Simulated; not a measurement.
Z-matrix (Å, degrees):
```
B
B 1 1.7456
B 2 1.5953 1 62.81
B 3 1.5953 2 120.00 1 27.15
B 2 1.5953 3 120.00 4 -0.01
B 4 1.5953 3 120.00 2 0.01
B 6 1.5953 4 120.00 3 -0.01
```
Charge +1, spin multiplicity 1.

Computed with frozen-core CCSD(T)/def2-SVPD // PBE0-D3(BJ)/def2-SVP.

```yaml
HF energy: -172.07683 Ha
MP2 correlation energy: -0.53560 Ha
```

### Question
Estimate the CCSD correlation energy, the (T) correction, the total energy and the T1 diagnostic.

### Answer

* **CCSD correlation energy**: -0.55795 Ha
* **(T) correction**: -0.04272 Ha
* **CCSD(T) total energy**: -172.67750 Ha
* **T1 diagnostic**: 0.018
